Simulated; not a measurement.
Results of a calculation; reference values are marked as such.
Valence configurations of neutral seaborgium (all share [Rn]). Level of theory: scalar-relativistic Kohn-Sham, r2SCAN, spin-polarised, spherical densities, finite nucleus; open shells are filled with parallel spins first (spin-orbit coupling, left out, can overturn this in heavy ions); meta-GGA in the generalised Kohn-Sham scheme; Fermi nuclear charge, rms radius 5.97 fm (estimated from 0.836 A^(1/3) + 0.57 fm) (a radial shooting solver on a logarithmic mesh with Libxc functionals). Energies are relative to 5f14 6d4 7s2; eigenvalues in eV for spin up.

[
 {"valence": "5f14 6d4 7s2", "E (eV)": "0.000", "moment (Bohr magnetons)": "4", "e(5f)": "-30.084", "e(6d)": "-4.674", "e(7p)": "-", "e(7s)": "-7.859"},
 {"valence": "5f14 6d4.5 7s1.5", "E (eV)": "0.310", "moment (Bohr magnetons)": "5", "e(5f)": "-29.311", "e(6d)": "-4.430", "e(7p)": "-", "e(7s)": "-7.856"},
 {"valence": "5f14 6d3.5 7s2 7p0.5", "E (eV)": "1.887", "moment (Bohr magnetons)": "4", "e(5f)": "-31.895", "e(6d)": "-5.876", "e(7p)": "-1.863", "e(7s)": "-8.787"},
 {"valence": "5f14 6d4 7s1.5 7p0.5", "E (eV)": "2.062", "moment (Bohr magnetons)": "5", "e(5f)": "-31.059", "e(6d)": "-5.611", "e(7p)": "-1.866", "e(7s)": "-8.778"},
 {"valence": "5f14 6d6", "E (eV)": "7.075", "moment (Bohr magnetons)": "4", "e(5f)": "-28.008", "e(6d)": "-3.563", "e(7p)": "-", "e(7s)": "-"},
 {"valence": "5f13.5 6d4.5 7s1.5 7p0.5", "E (eV)": "15.039", "moment (Bohr magnetons)": "6", "e(5f)": "-33.976", "e(6d)": "-6.207", "e(7p)": "-1.860", "e(7s)": "-9.004"},
 {"valence": "5f14 6d4.5 7s1 7p0.5", "E (eV)": "1.725", "moment (Bohr magnetons)": "6", "e(5f)": "-30.175", "e(6d)": "-5.280", "e(7p)": "-1.829", "e(7s)": "-8.653"},
 {"valence": "5f14 6d5 7s1", "E (eV)": "0.127", "moment (Bohr magnetons)": "6", "e(5f)": "-28.480", "e(6d)": "-4.110", "e(7p)": "-", "e(7s)": "-7.727"},
 {"valence": "5f13 6d5 7s2", "E (eV)": "26.843", "moment (Bohr magnetons)": "6", "e(5f)": "-35.924", "e(6d)": "-5.843", "e(7p)": "-", "e(7s)": "-8.288"},
 {"valence": "5f14 6d3.5 7s1 7p1.5", "E (eV)": "5.700", "moment (Bohr magnetons)": "6", "e(5f)": "-33.553", "e(6d)": "-7.472", "e(7p)": "-2.970", "e(7s)": "-10.324"}
]

NIST lists [Rn] 5f14 6d4 7s2 as the ground configuration; this level of theory agrees among the configurations tried. The energies are those of spherical high-spin densities, not of single terms.

Timing: 10 timed runs behind this needed 0.34 to 0.38 s of wall time each (median 0.36 s), on one thread (processor not recorded).
